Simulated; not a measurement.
Problem. The mean radii <r> (bohr) of the occupied orbitals of an atom or ion are listed with their occupations. Calculated with a radial shooting solver on a logarithmic mesh with Libxc functionals: scalar-relativistic Kohn-Sham, BLYP, spin-polarised, spherical densities, finite nucleus; Fermi nuclear charge, rms radius of each element as measured or else 0.836 A^(1/3) + 0.57 fm.

| orbital | occ. | <r> |
|---|---|---|
| 1s up | 1 | 0.01220 |
| 1s down | 1 | 0.01220 |
| 2s up | 1 | 0.05115 |
| 2s down | 1 | 0.05114 |
| 2p up | 3 | 0.04872 |
| 2p down | 3 | 0.04872 |
| 3s up | 1 | 0.1321 |
| 3s down | 1 | 0.1321 |
| 3p up | 3 | 0.1381 |
| 3p down | 3 | 0.1381 |
| 3d up | 5 | 0.1261 |
| 3d down | 5 | 0.1261 |
| 4s up | 1 | 0.2830 |
| 4s down | 1 | 0.2830 |
| 4p up | 3 | 0.3075 |
| 4p down | 3 | 0.3074 |
| 4d up | 5 | 0.3167 |
| 4d down | 5 | 0.3165 |
| 4f up | 7 | 0.3047 |
| 4f down | 7 | 0.3044 |
| 5s up | 1 | 0.5550 |
| 5s down | 1 | 0.5536 |
| 5p up | 3 | 0.6114 |
| 5p down | 3 | 0.6106 |
| 5d up | 4 | 0.6646 |

Name the element and its charge. Open shells, if any, are filled with parallel spins first.

Solution. Z = 99, einsteinium, charge +27: Es27+ in [Xe] 4f14 5d4. The 1s radius gives Z: for a bare nucleus <r> = (2 gamma + 1)/(2Z) with gamma = sqrt(1 - (Z/c)^2), 0.01203 bohr for Z = 99, and screening makes it slightly larger (0.01220 here). The occupations add up to 72, and the charge is Z minus that.

Timing: the run behind this took 0.35 s of wall time on one thread (processor not recorded).
